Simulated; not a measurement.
Worked example: HCl + CH8O4Si2 → SiH3Cl + CH6O4Si

Species: HCl, singlet; CH8O4Si2 `CO[Si](O)(O)O[SiH3]`, singlet; SiH3Cl (chlorosilane) `[SiH3]Cl`, singlet; CH6O4Si `CO[Si](O)(O)O`, singlet. The partners trade H for SiH3: Cl–H and O–SiH3 bonds give way to Cl–SiH3 and O–H.

Shapes, held fixed at every level: PBE0-D4/def2-TZVP. Flexible molecules stand in one conformer, not always the lowest. Programs: an electronic-structure code. Electronic energies: no zero-point or thermal term.

At CCSD(T)/CBS estimate; 1 Eh = 2625.50 kJ/mol:

| species | energy (Eh) |
| --- | --- |
| HCl | -460.381270 |
| CH8O4Si2 | -921.971481 |
| SiH3Cl | -750.696358 |
| CH6O4Si | -631.649089 |

Work out ΔE of the reaction at this level.


1. Products less reactants: (-750.696358) + (-631.649089) − [(-460.381270) + (-921.971481)] = 0.007304 Eh = +19.2 kJ/mol.

Other levels give +8.7 (PBE-D4/def2-TZVPP) to +26.4 kJ/mol (HF/def2-TZVPP). No measured value is set beside it here. The CBS estimate extrapolates MP2 from def2-TZVPP and def2-QZVPP and adds CCSD(T) − MP2 in the triple-zeta set, cores frozen.

Cost: 19 of the runs behind this (inputs of 2 to 15 atoms) took 0.2 s to 6 min of wall time each (median 2.7 s), on 2 to 4 threads of AMD EPYC 7R13 or Arm Neoverse V2 (where recorded), plus one NVIDIA H100 GPU for 4 of the runs. Some hosts and some GPUs were shared, so the times are rough. The program was a development build.
